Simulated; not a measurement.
Gas-phase electronic energies from the program, PBE0-D4/def2-TZVP geometries. CCSD(T)/CBS adds triple-zeta CCSD(T) − MP2 to the extrapolated MP2 energy (def2 sets, frozen cores). Functionals use def2-TZVPP. Each species was taken in one conformer, which may not be the lowest.

Consider the ligand exchange at the Si–S bond: `CSCS[SiH3]` + `[SiH3][NH][AlH][Cl]` → `[SiH3][N]([SiH3])[AlH][Cl]` + `CSCS`.

CCSD(T)/CBS gives +2.6 kJ/mol.

(1) Another level gave +12.6 kJ/mol. Which?
A. r2SCAN0-D4/def2-TZVPP
B. PBE-D4/def2-TZVPP
C. HF/def2-TZVPP
D. CCSD(T)/def2-TZVPP

Largest T1 diagnostic among the species: 0.011.

Answers

(1) B. PBE-D4 12.6, CCSD(T)/def2-TZVPP -0.2, r2SCAN0-D4 5.6, HF/def2-TZVPP -5.3 kJ/mol.

In def2-TZVPP, CCSD(T) changes the Hartree–Fock value by +5.1 kJ/mol (the triples alone add +1.6 kJ/mol) and MP2 changes it by +7.7 kJ/mol. From PBE to PBE0 (25 % exact exchange), in def2-TZVPP and without D4, ΔE moves by −3.2 kJ/mol. At CCSD(T), def2-SVP lies −4.4 kJ/mol from the extrapolated value and def2-TZVPP −2.9 kJ/mol.

CCSD(T)/CBS has its own doubt, a few kJ/mol and more with outer-core shells, so smaller differences from it don't rank the levels.

Wall times of runs on species here: PBE0-D4/def2-TZVP vibrational analysis (4 runs), 1.8 to 3.7 min each. They ran on 2 to 4 threads of AMD EPYC 7R13 or Arm Neoverse V1 (where recorded), plus one NVIDIA H100 GPU for one of the runs. Some shared hosts and GPUs; development build.
